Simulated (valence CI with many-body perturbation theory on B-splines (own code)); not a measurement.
## Basis-set convergence for Pa LXX

Calculated by configuration interaction combined with many-body perturbation theory (CI+MBPT): four valence electrons over a frozen Dirac-Fock core [Ar], radial functions for each j: 7 s, 7 p, 8 d, 6 f, 4 g, 1 h, with the one-electron correlation potential Σ1 (screened to all orders), the two-electron term Σ2, the three-electron term Σ3, Breit, model QED; selected single and double excitations, second order for the rest, scaled by the run's own slope (own B-spline code, finite nucleus).

No measured spectrum was set against this ion. As an estimate, large intervals hold to a few tenths of a per cent, small ones and those within an open d or f shell to about a per cent. The list stops below the first excitations out of the core. Only levels of the ground parity were solved; by the run's estimate the other parity begins above the list, which can be wrong where configurations are misplaced.

The reference run has the lowest level (3d3/2^4) J=0 and an ionisation energy of 8412.52 eV. Its largest variational space holds 14695 state functions.

Levels are named by their leading jj configuration (3d3/2^4 stands for four electrons in 3d with j = 3/2), which in mixed levels can hold well under half, so a name can repeat and another be missing.

Changed runs:
A. basis 6 s, 6 p, 5 d, 5 f, 1 g
B. basis 5 s, 5 p, 4 d, 4 f

Excitation energies of the reference run in cm⁻¹, and shifts in cm⁻¹:

```csv
Level,Reference,A,B
(3d3/2^3 3d5/2) J=1,1464580,-245,-414
(3d3/2^3 3d5/2) J=4,1577860,+41,+334
(3d3/2^3 3d5/2) J=2,1631770,-17,+489
(3d3/2^3 3d5/2) J=3,1662420,+10,+549
Ionisation energy (eV),8412.52,-0.08,-0.13
```

Timing: 3 timed runs behind this took 14 to 22 s of wall time each, on one thread of Arm Neoverse V1. The hosts were shared with other jobs.
